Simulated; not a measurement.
Reactions of trimethylsilane (`C[SiH](C)C`).

Calculated with an electronic-structure code (gas phase, PBE0-D4/def2-TZVP geometries, no zero-point term in ΔE). CBS: MP2 limit from def2 TZ/QZ plus the TZ coupled-cluster correction, frozen cores. This one scheme is used for every species, atoms too. No spin–orbit coupling; open shells (•) take unrestricted orbitals. Spin–orbit coupling would lower the free atoms: a little for C, Si. def2 core potentials past Kr. For Br, Cd outer-core shells are correlated without core-valence functions, so the limit isn't a true one: a few kJ/mol of doubt a bond, and 10 to 20 or more in all where bonds break to atoms. Scalar relativity is left out up to krypton. Each species was taken in one conformer, which may not be the lowest. Close contacts that the SMILES don't draw, and that count in the energies: F···Al 2.07 Å in `C[CH]([AlH2])[SiH2]F`.

(1) Order these by ΔE at CCSD(T)/CBS, lowest first. (Estimate.)
A. `C[SiH](C)C` + `BO` → `BO[SiH](C)C` + CH₄
B. `C[SiH](C)C` → `CC(C)[SiH3]`
C. `C[SiH](C)C` + H₂ → `C[SiH2]C` + CH₄
D. `C[SiH](C)C` + `F[SiH2][CH2][AlH2]` → `C[CH]([AlH2])[SiH2]F` + `C[SiH2]C`
E. `C[SiH](C)C` + HBr → `C[SiH](C)Br` + CH₄
F. `C[SiH](C)C` + `[OH][Cd][SH]` → `C[S][Cd][OH]` + `C[SiH2]C`
G. `C[SiH](C)C` → 3 C• + 10 H• + Si•
H. `C[SiH](C)C` + `[NH2][AlH2]` → `C[SiH](C)[AlH][NH2]` + CH₄

Largest T1 diagnostic: 0.015, for `[OH][Cd][SH]`.

Answers

(1) E (-27.5 kcal/mol), A (-24.4 kcal/mol), C (-5.8 kcal/mol), H (+0.1 kcal/mol), D (+12.1 kcal/mol), F (+16.6 kcal/mol), B (+23.6 kcal/mol), G (+1238.4 kcal/mol).

Wall-clock times of runs on species here (2 to 15 atoms): PBE0-D4/def2-TZVP relaxation (15 runs), 0.15 to 67 s each; PBE0-D4/def2-TZVP vibrational analysis (13 runs), 0.15 s to 4.1 min each. They ran on 2 to 4 threads of various AMD EPYC, Arm Neoverse and Intel Xeon processors (where recorded). Some hosts were shared, so the times are rough. The program was a development build.
